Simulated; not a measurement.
Species: Er III. Configuration: [Xe] 4f12.

All-electron calculation, Dirac Kohn-Sham, PBE, spin-unpolarised, spherical densities, finite nucleus; open shells fill j = l - 1/2 first; Fermi nuclear charge, rms radius 5.2516 fm. Program: a radial shooting solver on a logarithmic mesh with Libxc functionals.

Energy parts (eV):
| part | energy |
|---|---|
| total | -356407.48 |
| kinetic | 393296.00 |
| electron-nucleus | -880865.92 |
| Hartree | 138753.61 |
| exchange-correlation | -7591.18 |

Orbitals (lengths in bohr, moments of r in powers of bohr; r(90%) holds 90 % of the orbital's charge):
orbital	occ.	eigenvalue (eV)	r(90%)	<r^4>	<r^2>	<1/r>
1s1/2	2	-57308.19	0.0369	8.648e-07	0.0005680	77.54
2s1/2	2	-9634.130	0.134	0.0001338	0.008776	18.65
2p1/2	2	-9178.003	0.118	0.00008189	0.006329	18.63
2p3/2	4	-8261.143	0.128	0.0001118	0.007548	16.15
3s1/2	2	-2169.437	0.330	0.005077	0.05794	6.826
3p1/2	2	-1969.047	0.323	0.004556	0.05362	6.742
3p3/2	4	-1776.475	0.342	0.005744	0.06046	6.110
3d3/2	4	-1433.404	0.314	0.004039	0.04763	5.995
3d5/2	6	-1391.317	0.319	0.004338	0.04953	5.841
4s1/2	2	-439.2702	0.731	0.1240	0.2918	2.854
4p1/2	2	-359.1525	0.753	0.1393	0.3048	2.745
4p3/2	4	-315.8457	0.799	0.1763	0.3428	2.527
4d3/2	4	-183.9299	0.869	0.2460	0.3876	2.305
4d5/2	6	-176.0629	0.886	0.2658	0.4027	2.251
5s1/2	2	-66.1729	1.81	4.691	1.770	1.064
5p1/2	2	-44.5819	2.08	8.084	2.269	0.9329
5p3/2	4	-39.1937	2.24	10.90	2.630	0.8564
4f5/2	6	-17.9629	1.42	2.640	0.8954	1.662
4f7/2	6	-16.8784	1.46	3.034	0.9461	1.633

The highest occupied level is 4f7/2 at -16.878 eV. The electron density at the nucleus is 8.727e+05 e/bohr^3. For comparison, the ionisation energy in NIST's Atomic Spectra Database is 22.70 eV (semi-empirical). In exact Kohn-Sham theory the highest level is minus the ionisation energy, but local and semilocal functionals leave it too shallow, through self-interaction and a potential that decays too fast; potentials with the right tail come closer. The density falls to 0.001 e/bohr^3 at r = 3.35 bohr. Summed over all electrons, <r^2> = 37.19 bohr^2, which gives a Langevin (diamagnetic) susceptibility term of -29.5 x 10^-6 cm^3/mol.

Beside tabulated values, note that spin-unpolarised runs miss the spin-polarisation part of the exchange energy of open shells.

The run behind this took 0.2 s of wall time on one thread (processor not recorded).
